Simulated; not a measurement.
The cluster Ga3N4⁻. Charge -1, multiplicity 1. Geometry PBE-D4/def2-SVPD.

```tsv
atom	x (Å)	y (Å)	z (Å)
Ga1	1.249	0.932	1.900
Ga2	-2.304	0.737	-0.436
Ga3	1.053	-1.673	-1.461
N4	1.246	-0.398	0.236
N5	-0.569	0.905	0.790
N6	-0.675	-0.504	-1.028
N7	0.001	0.001	-0.001
```

Another isomer (singlet) lies 0.05 eV lower at PBE0-D4/def2-TZVPD; other spin states weren't run for this one.

(1) Estimate the orbital energies around the gap (eV) with HF/def2-TZVPD, BLYP-D4/def2-TZVPD, r2SCAN-D4/def2-TZVPD, PBE0-D4/def2-TZVPD, ωB97M-V/def2-TZVPD.

Answers

(1) 
| orbital | HF/def2-TZVPD | BLYP-D4/def2-TZVPD | r2SCAN-D4/def2-TZVPD | PBE0-D4/def2-TZVPD | ωB97M-V/def2-TZVPD |
| --- | --- | --- | --- | --- | --- |
| HOMO−9 | -12.65 | -6.27 | -7.02 | -8.22 | -10.64 |
| HOMO−8 | -12.65 | -6.27 | -7.02 | -8.22 | -10.64 |
| HOMO−7 | -9.96 | -5.08 | -5.52 | -6.60 | -9.05 |
| HOMO−6 | -9.96 | -5.08 | -5.52 | -6.60 | -9.05 |
| HOMO−5 | -5.93 | -2.35 | -2.67 | -3.36 | -5.53 |
| HOMO−4 | -5.26 | -1.39 | -1.84 | -2.74 | -4.81 |
| HOMO−3 | -5.21 | -1.25 | -1.66 | -2.49 | -4.55 |
| HOMO−2 | -5.21 | -1.25 | -1.66 | -2.49 | -4.55 |
| HOMO−1 | -3.62 | -0.62 | -0.95 | -1.62 | -3.56 |
| HOMO | -3.62 | -0.62 | -0.95 | -1.62 | -3.56 |
| LUMO | 4.40 | 1.30 | 1.26 | 1.90 | 3.60 |
| LUMO+1 | 4.56 | 2.23 | 2.27 | 2.81 | 3.72 |
| LUMO+2 | 4.90 | 2.23 | 2.27 | 2.81 | 4.24 |
| LUMO+3 | 4.90 | 2.83 | 3.10 | 3.22 | 4.24 |
| LUMO+4 | 5.00 | 2.85 | 3.10 | 3.34 | 4.30 |
| LUMO+5 | 5.00 | 2.85 | 3.48 | 3.34 | 4.30 |

Timing: 5 timed runs behind this (inputs of 7 atoms) took 6.5 to 29 s of wall time each (median 12 s), on 4 threads of Arm Neoverse V1. For example: BLYP-D4/def2-TZVPD single point, 6.5 s; r2SCAN-D4/def2-TZVPD single point, 12 s; PBE0-D4/def2-TZVPD single point, 17 s; wB97M-V/def2-TZVPD single point, 29 s. Each time covers all that its run computed. The hosts were shared, and the program was a development build.
